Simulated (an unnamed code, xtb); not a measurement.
One start, two levels: H8O2Si3 (intended: SMILES O[Si](O)([SiH3])[SiH3]), force-field geometry of the drawing.

```xyz
13

O      1.9806     0.5956     0.7019
Si     0.6166     0.0023    -0.1541
O      1.1398    -0.8456    -1.5522
Si    -0.6805     1.7160    -0.7583
Si    -0.5551    -1.3690     1.1632
H      2.5192    -0.2100     0.9056
H      0.3053    -1.1546    -1.9867
H      0.0841     2.6267    -1.6231
H     -1.1280     2.4339     0.4443
H     -1.8490     1.2045    -1.4893
H     -1.7227    -1.8707     0.4239
H     -1.0051    -0.6321     2.3532
H      0.2946    -2.4972     1.5715
```
Charge 0, spin multiplicity 1.

With GFN2-xTB (xtb 6.7.1) the first stationary point (very flat minimum (lowest mode 17 cm⁻¹; its symmetry is not resolved)) lies 14.9 kcal/mol below the start; the intended bonds are there.

**Question.** What does B3LYP (VWN5)/def2-TZVP, restricted as run in the unnamed code give from the same start?

**Answer.** The same connectivity: the first stationary point (minimum) lies 11.1 kcal/mol below the start; the intended bonds are there; point group C1.
Bond lengths (Å): O1–Si2 1.652, O1–H6 0.962, Si2–O3 1.663, Si2–Si4 2.360, Si2–Si5 2.374, O3–H7 0.961, Si4–H8 1.484, Si4–H9 1.484, Si4–H10 1.487, Si5–H11 1.488, Si5–H12 1.484, Si5–H13 1.488; angles (°): Si2–O1–H6 118.3, O1–Si2–O3 106.9, O1–Si2–Si4 104.6, O1–Si2–Si5 111.2, O3–Si2–Si4 111.7, O3–Si2–Si5 108.6, Si4–Si2–Si5 113.7, Si2–O3–H7 119.1, Si2–Si4–H8 111.1, Si2–Si4–H9 110.9, Si2–Si4–H10 109.1, H8–Si4–H9 109.1, H8–Si4–H10 108.5, H9–Si4–H10 108.0 (the first ones only). B3LYP (VWN5): Another start of this set ends 1.38 kcal/mol lower at this level (same bonds; that end against this one: another conformation, H–O–Si–O torsions 64° against 54/158°; C2). Bonds are judged by distance (1.2 times the sum of covalent radii, 1.32 for bridging hydrogen, 1.5 where pieces are held stiffly; atoms across a flat four-ring of two O, N, S or halogen bridges, and doubly bridged s-block atoms, are not joined).
